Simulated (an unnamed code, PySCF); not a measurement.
CH₅Cl₂NSi, SMILES CN[SiH](Cl)Cl.

Coordinates come from a PBE0-D3(BJ)/def2-SVP optimisation. The values are those of a single conformer.

Vertical ionisation energy (IE) and electron affinity (EA) in eV. Rows of orbital energies are one-electron estimates. Where ΔSCF, EOM or ADC give a negative EA the extra electron is unbound and the value depends on the basis.

| level | IE | EA |
|---|---|---|
| −ε(HOMO), −ε(LUMO), PBE0/def2-TZVP (PySCF) | 7.47 | -0.36 |
| −ε(HOMO), −ε(LUMO), PBE/def2-TZVP (PySCF) | 6.08 | 0.56 |
| ΔSCF, PBE0/def2-SVPD (unnamed code), final states of multiplicity 2 and 2 | 9.58 | -1.44 |
| ΔSCF, PBE/def2-SVPD (unnamed code), final states of multiplicity 2 and 2 | 9.32 | -1.20 |

Problem. What vertical singlet–triplet gap does ΔSCF give with PBE0/def2-SVPD (unnamed code) and with PBE/def2-SVPD (unnamed code)? (An estimate is asked for; the answer gives what the named calculation found.)

Solution. 6.13 and 5.78 eV (triplet above singlet where positive).
